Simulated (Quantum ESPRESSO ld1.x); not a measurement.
Species: U. Configuration: [Rn] 5f3 6d1 7s2 (the NIST ground configuration). All-electron calculation, Dirac Kohn-Sham, BLYP, spin-unpolarised, spherical densities, point nucleus; open shells are shared between the two j in proportion to 2j + 1. Program: ld1.x of Quantum ESPRESSO 7.5.

Normalised radial functions P(r) = r R(r) (large component), r in bohr:

```
   r/bohr * 6p1/2, o 5f5/2, + 6d3/2 (the largest magnitude, 0.921, reaches the edge; | marks zero, & curves that meet)
 0.001214                             &
 0.001425                             &
 0.001672                             &*
 0.001962                             &*
 0.002302                             &*
 0.002702                             &*
 0.003171                             &*
 0.003721                             &*
 0.004367                             &*
 0.005124                             & *
 0.006013                             & *
 0.007113                             & *
 0.008348                             &  *
 0.009796                             &  *
   0.0115                             &  *
  0.01349                             &   *
  0.01583                             &   *
  0.01858                             &    *
   0.0218                             o+   *
  0.02558                             o+   *
  0.03002                             o+   *
  0.03523                             o+  *
  0.04135                             o +*
  0.04852                             |&+
  0.05694                            *|o +
  0.06682                         *   | o+
  0.07841                       *     |  o+
  0.09202                      *      |   &
    0.108                      *      |  + o
   0.1267                        *    | +    o
   0.1487                            *+        o
   0.1745                           + |   *      o
   0.2048                         +   |       *   o
   0.2403                        +    |         * o
    0.282                        +    |        * o
    0.331                         +   |   *    o
   0.3884                         *  +|   o
   0.4558                  *        o | +
   0.5348               *     o       |     +
   0.6276              o *            |       +
   0.7365         o            *      |       +
   0.8643     o                       |   *+
    1.014   o                         |+             *
      1.2    o                    +   |                      *
    1.408      o            +         |                          *
    1.652         o     +             |                         *
    1.939            +o               |                     *
    2.276           +    o            |               *
     2.67            +       o        |         *
    3.134             +        o      |     *
    3.677               +        o    |  *
    4.315                  +       o  |*
    5.064                     +     o *
    5.943                       +    o*
    6.974                         +  o*
    8.184                           + &
    9.604                            +&
    11.27                            +&
    13.23                             &
```

6p1/2: eigenvalue -29.698 eV, 4 radial nodes at r = 0.0523, 0.155, 0.360, 0.819 bohr, <r> = 1.65 bohr, 90 % of the charge inside 2.38 bohr. 5f5/2: eigenvalue -3.462 eV, 1 radial node at r = 0.436 bohr, <r> = 1.48 bohr, 90 % of the charge inside 2.44 bohr. 6d3/2: eigenvalue -2.472 eV, 3 radial nodes at r = 0.152, 0.408, 1.06 bohr, <r> = 3.18 bohr, 90 % of the charge inside 5.05 bohr.

The calculation behind this took 1.9 s of wall time on one thread (processor not recorded).
